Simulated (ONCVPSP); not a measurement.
# LDA (Perdew-Wang 92) ONCV dataset for Cr (Z = 24), scalar-relativistic all-electron reference.

ONCVPSP 4.0.1 was run on this input:

```
# ATOM AND REFERENCE CONFIGURATION
# atsym  z   nc   nv     iexc    psfile
  Cr 24.00    5    1  -001012      upf
#
#   n    l    f
    1    0    2.00
    2    0    2.00
    2    1    6.00
    3    0    2.00
    3    1    6.00
    3    2    4.00
#
# PSEUDOPOTENTIAL AND OPTIMIZATION
# lmax
    3
#
#   l,   rc,      ep,       ncon, nbas, qcut
    0    1.20    0.20    5    8    4.70
    1    1.30    0.12    5    9    5.70
    2    1.20    0.00    4    8   16.00
    3    0.90    0.05    3    6   10.80
#
# LOCAL POTENTIAL
# lloc, lpopt,  rc(5),   dvloc0
    4    4    0.90    2.00
#
# VANDERBILT-KLEINMAN-BYLANDER PROJECTORs
# l, nproj, debl
    0    2    1.80
    1    1    2.60
    2    1    1.10
    3    2    1.20
#
# MODEL CORE CHARGE
# icmod, fcfact, rcfact
    3    4.25    1.20
#
# LOG DERIVATIVE ANALYSIS
# epsh1, epsh2, depsh
   -2.00    5.00    0.02
#
# OUTPUT GRID
# rlmax, drl
    6.00    0.01
#
# TEST CONFIGURATIONS
# ncnf
    4
# nvcnf
#   n    l    f
    2
    3    2    5.00
    4    0    1.00
#
    1
    3    2    5.00
#
    1
    3    2    3.00
#
    1
    3    2    2.00
#
```

Command:

```bash
oncvpsp.x < Cr.dat > Cr.out
```

The program printed (shortened: citation, most of the input echo, consistency checks and plot data are left out):

```
ONCVPSP  (Optimized Norm-Conservinng Vanderbilt PSeudopotential)
scalar-relativistic version 4.0.1

#   n    l    f        energy (Ha)
    1    0    2.00    -2.1638448E+02
    2    0    2.00    -2.5247897E+01
    2    1    6.00    -2.1382240E+01
    3    0    2.00    -3.4834441E+00
    3    1    6.00    -2.4417318E+00
    3    2    4.00    -8.5052338E-01

Reference configufation results
  iterations    21
  all-electron total energy (Ha)   -1.04761848D+03

Begin loop to  construct optimized pseudo wave functions
and semi-local pseudopoentials for all angular momenta

   Wellstate for l =  0  n =  5
     eigenvalue =   0.2000
     asymptotic potential =   0.7000
     half-point radius =  3.7883

   Wellstate for l =  0  n =  6
     eigenvalue =   2.0000
     asymptotic potential =   2.5000
     half-point radius =  3.3384

Calculating optimized projector #   1

 for l=   0

    Fraction of norm inside rc  0.028009
    Optimizing pswf for qcut=   4.69 a_B^-1,  ecut=  11.02 Ha

optimize: ERROR ps0norm > uunorm, code will stop
```

The run stopped because the continuity conditions at rc already need more norm inside rc than the all-electron wave has, so norm conservation cannot be met.

The run took about 0.35 s on one core of a shared server CPU.
